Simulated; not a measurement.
Species: the einsteinium ion Es4+. Configuration: [Rn] 5f9 (the NIST ground configuration). Method: Dirac Kohn-Sham, PBE, spin-unpolarised, spherical densities, finite nucleus; open shells fill j = l - 1/2 first; Fermi nuclear charge, rms radius 5.85 fm (estimated from 0.836 A^(1/3) + 0.57 fm); computed with a radial shooting solver on a logarithmic mesh with Libxc functionals.

Unscreened Slater integrals over Kohn-Sham orbitals (cm^-1). Large and small components are both included.

| integral | value |
|---|---|
| F0(5f7/2,5f7/2) | 186510 |
| F2(5f7/2,5f7/2) | 93218 |
| F4(5f7/2,5f7/2) | 61070 |
| F6(5f7/2,5f7/2) | 44914 |
| F0(5f7/2,5f5/2) | 188760 |
| F2(5f7/2,5f5/2) | 94360 |
| F4(5f7/2,5f5/2) | 61842 |
| G2(5f7/2,5f5/2) | 94206 |
| G4(5f7/2,5f5/2) | 61760 |
| G6(5f7/2,5f5/2) | 45437 |
| F0(5f7/2,6p3/2) | 142150 |
| F2(5f7/2,6p3/2) | 60912 |
| G2(5f7/2,6p3/2) | 36537 |
| G4(5f7/2,6p3/2) | 27618 |
| F0(5f7/2,6p1/2) | 158350 |
| G4(5f7/2,6p1/2) | 38712 |
| F0(5f5/2,5f5/2) | 191100 |
| F2(5f5/2,5f5/2) | 95615 |
| F4(5f5/2,5f5/2) | 62710 |
| F0(5f5/2,6p3/2) | 143000 |
| F2(5f5/2,6p3/2) | 60242 |
| G2(5f5/2,6p3/2) | 34878 |
| G4(5f5/2,6p3/2) | 26558 |
| F0(5f5/2,6p1/2) | 159560 |
| G2(5f5/2,6p1/2) | 51297 |
| F0(6p3/2,6p3/2) | 124050 |
| F2(6p3/2,6p3/2) | 68290 |
| F0(6p3/2,6p1/2) | 132460 |
| G2(6p3/2,6p1/2) | 67047 |
| F0(6p1/2,6p1/2) | 143900 |

Time and hardware: the calculation behind this took 0.15 s (wall time) on one thread (processor not recorded).
